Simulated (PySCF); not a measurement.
PBE against CAM-B3LYP for molecules with a metal or metalloid centre: HOMO–LUMO gap of the Kohn–Sham levels.

Values in eV, from PySCF. Where two bases are given, the first is that of PBE. CAM-B3LYP is a level with its own limits.

| system | basis | PBE | CAM-B3LYP | PBE − CAM-B3LYP |
|---|---|---|---|---|
| C[SiH2]/C=C/[Si](F)(F)F singlet | def2-TZVP | 4.98 | 9.58 | -4.60 |
| Al(Me)(OH)2(HOMe) singlet | def2-TZVP | 5.01 | 9.41 | -4.40 |
| Ge(Br)3(Et) singlet | def2-TZVP | 4.41 | 8.86 | -4.45 |
| CB(C)C[SiH](C)C singlet | def2-SVP | 5.56 | 10.37 | -4.81 |
| Al(H)2(OH)(NH3) singlet | def2-TZVP | 4.71 | 9.10 | -4.39 |
| Ge(F)2(I)2 singlet | def2-TZVP | 3.52 | 7.68 | -4.16 |
| B(H)2(NHiPr) singlet | def2-TZVP | 5.92 | 10.51 | -4.59 |
| Sn(Me)(NH2)3 singlet | def2-TZVP | 4.30 | 8.86 | -4.56 |
| Ge(H)(Vi)2(OH) singlet | def2-TZVP | 4.71 | 9.51 | -4.79 |
| [SiH3]/C=C/[Si](Cl)(Cl)Cl singlet | def2-TZVP | 4.85 | 9.41 | -4.56 |
| Se(NH2)(SH) singlet | def2-TZVP | 3.83 | 8.28 | -4.46 |
| Ga(F)(NH2)2 singlet | def2-TZVP | 4.60 | 9.26 | -4.66 |
| Si(OH)3(SMe) singlet | def2-TZVP | 5.25 | 9.63 | -4.38 |
| Ga2(mu-NH2)2(H)4 singlet | def2-TZVP | 5.63 | 9.88 | -4.25 |
| OB(O)O[SiH2]OB(O)O singlet | def2-TZVP | 6.34 | 10.80 | -4.47 |
| Al(F)(Br)(Me) singlet | def2-TZVP | 5.85 | 10.16 | -4.31 |
| Sn(Cl)2(SiH3)2 singlet | def2-TZVP | 4.28 | 8.40 | -4.12 |
| OB(O)c1ccc([Si](O)(O)O)cc1 singlet | def2-SVP | 4.59 | 8.76 | -4.18 |
| Al(H)(Me)(SMe) singlet | def2-TZVP | 4.34 | 8.44 | -4.10 |
| Si(Cl)2(I)(Me) singlet | def2-TZVP | 4.94 | 9.26 | -4.32 |
| Si(H)2(Br)(OH) singlet | def2-TZVP | 6.28 | 10.70 | -4.42 |
| B(H)(Me)(OEt) singlet | def2-TZVP | 5.92 | 10.89 | -4.98 |
| Cd(Br)(NH2) singlet | def2-TZVP | 3.66 | 8.08 | -4.43 |
| Al(H)3(OMe2) singlet | def2-TZVP | 5.32 | 9.74 | -4.42 |

The mean difference from CAM-B3LYP is -4.45 eV (median -4.42) and the mean absolute one 4.45 eV (median 4.42); PBE lies above in 0 and below in 24 of 24 cases. It is closest for Al(H)(Me)(SMe) singlet (-4.10), Sn(Cl)2(SiH3)2 singlet (-4.12), Ge(F)2(I)2 singlet (-4.16) and furthest off for B(H)(Me)(OEt) singlet (-4.98), CB(C)C[SiH](C)C singlet (-4.81), Ge(H)(Vi)2(OH) singlet (-4.79).
